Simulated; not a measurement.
`CO[SiH2][SiH2]O` + `CO/C=C\[SeH]` → `O[SiH2]/C=C/[SeH]` + `CO[SiH2]OC`  (redistribution)

Program: an electronic-structure code. Geometries: PBE0-D4/def2-TZVP. ΔE: electronic, gas phase. CCSD(T)/CBS is the MP2 limit (def2-TZVPP, def2-QZVPP) plus CCSD(T) − MP2 in def2-TZVPP, frozen cores. Double bonds are as drawn, so ΔE can hold a change between cis and trans. DFT in def2-TZVPP. For Se outer-core shells are correlated without core-valence functions, which leaves a few kJ/mol of doubt a bond. Scalar relativity is left out up to krypton. One conformer a species, not always the lowest.

```tsv
species	r2SCAN-D4 energy (Eh)
`CO[SiH2][SiH2]O`	-772.36546
`CO/C=C\[SeH]`	-2594.62059
`O[SiH2]/C=C/[SeH]`	-2846.06794
`CO[SiH2]OC`	-520.98736
```

(1) Work out ΔE.

Largest T1 diagnostic among the species: 0.012.

Results:

(1) ΔE = (-2846.06794) + (-520.98736) − (-772.36546) − (-2594.62059) = -0.06925 Eh = -181.8 kJ/mol. CCSD(T)/CBS gives -194.0 kJ/mol.

From PBE to PBE0 (25 % exact exchange), in def2-TZVPP and without D4, ΔE moves by −10.0 kJ/mol.

Wall-clock time of a run on species here: PBE0-D4/def2-TZVP vibrational analysis, 3.4 min. It ran on 4 threads of Intel Xeon Platinum 8259CL. Shared host; development build.
